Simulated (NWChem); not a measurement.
Molecule: CH$_{5}$AlCl$_{2}$O; SMILES of its parts O.[Cl][Al]([CH3])[Cl]

```xyz
10

Al    -0.3609    -0.1213     0.0000
Cl     0.7904    -0.3413     1.7999
Cl     0.7904    -0.3413    -1.7999
C     -2.2314    -0.6228     0.0000
H     -2.7561    -0.2447     0.8921
H     -2.7561    -0.2447    -0.8921
H     -2.3370    -1.7201     0.0000
O     -0.2003     1.8655     0.0000
H      0.3298     2.1007    -0.7798
H      0.3298     2.1007     0.7798
```
Atoms are numbered in this order, from 1.

Computed with NWChem. Pople sets run with spherical d functions. Geometry: optimised at PBE0/def2-SVP. B3LYP is NWChem's, with the RPA form of VWN correlation. Vertical excitations in the gas phase; the lowest state need not have the same character in each row.

```csv
level,"lowest excitation, singlet (eV)",oscillator strength of that lowest state,orbital gap (eV)
"PBE/6-31+G*, full TDDFT",5.37,0.052,5.30
"B3LYP/6-31+G*, full TDDFT",…,…,…
"BHandHLYP/6-31+G*, full TDDFT",7.09,0.131,9.03
```

**Question.** Some entries are withheld; supply them.

**Answer.** 
- B3LYP/6-31+G*, full TDDFT, lowest excitation, singlet (eV): 6.05
- B3LYP/6-31+G*, full TDDFT, oscillator strength of that lowest state: 0.072
- B3LYP/6-31+G*, full TDDFT, orbital gap (eV): 6.77
